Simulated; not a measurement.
Reactions of `NCSP`.

Gas-phase electronic energies from the program, PBE0-D4/def2-TZVP geometries. CCSD(T)/CBS adds triple-zeta CCSD(T) − MP2 to the extrapolated MP2 energy (def2 sets, frozen cores). This one scheme is used for every species. Functionals use def2-TZVPP. B3LYP here is the variant with VWN-RPA as its local correlation; programs differ in this. For Se outer-core shells are correlated without core-valence functions, which leaves a few kJ/mol of doubt a bond. Scalar relativity is left out up to krypton. Each species was taken in one conformer, which may not be the lowest.

```
                                               reaction  PBE-D4 (eV)  B3LYP-D4 (eV)  HF/CBS(def2) (eV)  ωB97M-V (eV)
              `NCSP` + `O[SiH2]F` → `F[SiH2]OP` + `NCS`         0.60           0.43               0.15          0.40
              `NCSP` + `N[SiH2]F` → `F[SiH2]NP` + `NCS`         0.65           0.54               0.33          0.49
                      `NCSP` + `C#CN` → `C#CNCN` + `PS`         0.24           0.18               0.01          0.16
                        `NCSP` + `PBS` → `PBSP` + `NCS`         0.31           0.28               0.20          0.25
         `NCSP` + `[SiH3][SeH]` → `NC[Se][SiH3]` + `PS`         0.13           0.10               0.10          0.07
                      `NCSP` + `CNC` → `CN(C)P` + `NCS`         0.57           0.47               0.35          0.41
`NCSP` + `[CH3][Zn][CH2]O` → `[CH3][Zn][PH2]` + `NCSCO`        -0.52          -0.52              -0.71         -0.57
             `NCSP` + `O[SiH2]S` → `O[SiH](P)S` + `NCS`         0.06           0.08               0.08          0.05
```

**Question.** Give the CCSD(T)/CBS values in the same order. (Best estimate.)

**Answer.** The calculation gave: 0.44, 0.51, 0.18, 0.24, 0.08, 0.43, -0.58, 0.04 eV.

Largest T1 diagnostic: 0.016, for `PBSP`.

Wall-clock times of runs on species here (5 to 12 atoms): PBE-D4/def2-TZVPP single point (20 runs), 0.6 to 6 s each; B3LYP-D4/def2-TZVPP single point (20 runs), 0.75 to 8 s each; PBE0-D4/def2-TZVP relaxation (20 runs), 4.1 to 57 s each; PBE0-D4/def2-TZVP vibrational analysis (17 runs), 15 s to 3.3 min each. They ran on 2 to 4 threads of various AMD EPYC, Arm Neoverse and Intel Xeon processors (where recorded). Some hosts were shared, so the times are rough. The program was a development build.
